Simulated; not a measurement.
Input (MP2/def2-TZVP):

Input:
```yaml
crystal:
  periodic: [false, false, false]
  atoms:
    - {symbol: S, position_ang: [-0.92221320, 0.05614290, 0.47181313]}
    - {symbol: S, position_ang: [0.92278838, 0.05434478, -0.47089818]}
    - {symbol: H, position_ang: [-1.53509157, -0.87361723, -0.28708287]}
    - {symbol: H, position_ang: [1.52588870, -0.89418562, 0.27244361]}
basis:
  gaussian:
    orbitals: def2-TZVP
magnetization: {spin_polarized: false}
correlation: {method: mp2, electrons: outside_noble_gas}
relax: {f_tol: 0.003, max_steps: 100}
```

End of the output:

```
relax step   5: F+E_penalty+E_count = -21676.42402355 eV  Δ(F+E_penalty+E_count) = -3.363e-4 eV  max|allowed force component| = 4.441e-3 eV/Å  Δτ_max = 0.0030 Å  (58 SCF iters, accepted)
these checks for a lower state are left out or cut short: starts, cluster_reference, orbital_swaps, neighbouring_geometries, increment
integrals: 0.03 GiB planned
604 factors; integrals over basis functions are off by at most 2.2e-4 eV
mean field: 0.15 GiB planned
mean field -21667.04623591 eV, -796.2492627183 hartree, gradient 9.9e-7 eV, S^2 0.000000; 0 other end points of the search recorded, 0 dependent functions left out
10 core orbitals not correlated
reference -21667.04623591 eV, -796.2492627183 hartree; 7, 7 occupied and 69, 69 virtual orbitals, 604 factors
densities: 0.12 GiB planned
second order -9.37778998 eV of doubles, -0.00000000 eV of singles
the calculation of the forces begins
relax step   6: F+E_penalty+E_count = -21676.42402589 eV  Δ(F+E_penalty+E_count) = -2.346e-6 eV  max|allowed force component| = 1.113e-3 eV/Å  Δτ_max = 0.0005 Å  (57 SCF iters, accepted)
these checks for a lower state are left out or cut short: cluster_reference
integrals: 0.03 GiB planned
604 factors; integrals over basis functions are off by at most 2.2e-4 eV
mean field: 0.15 GiB planned
mean field evaluation 96: about -21667.0462 eV, gradient 1.2e-5 eV
mean field -21667.04623591 eV, -796.2492627183 hartree, gradient 9.8e-7 eV, S^2 0.000000; 1 other end points of the search recorded, 0 dependent functions left out
10 core orbitals not correlated
reference -21667.04623591 eV, -796.2492627183 hartree; 7, 7 occupied and 69, 69 virtual orbitals, 604 factors
densities: 0.12 GiB planned
second order -9.37778998 eV of doubles, -0.00000000 eV of singles
the calculation of the forces begins
Total energy: -21676.42402589 eV, -796.5938901437 hartree
Atom 0 at    -0.913638     0.053549     0.470498 Å, force    -0.001113    -0.000624     0.000136 eV/Å
Atom 1 at     0.914187     0.051819    -0.469625 Å, force     0.001106    -0.000633    -0.000147 eV/Å
Atom 2 at    -1.520699    -0.871137    -0.286562 Å, force     0.000440     0.000624     0.000344 eV/Å
Atom 3 at     1.511523    -0.891547     0.271965 Å, force    -0.000433     0.000634    -0.000334 eV/Å
Dipole moment:    -0.001418    -0.272431    -0.002256 e Å
Checks for a lower state left out: cluster_reference
```
